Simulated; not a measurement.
Species: CH4B2O, SMILES `B(/B)=C\O` with one electron removed (charge 1, multiplicity 2), formula CH4B2O.

Question: How many basis functions does frozen-core CCSD(T)/cc-pVTZ // B3LYP-D3(BJ)/def2-TZVP use, how many core orbitals are frozen, and how many electrons are correlated?

Answer: 176 basis functions and 4 frozen orbitals, which leaves 19 correlated electrons. Core time is of the order of minutes.
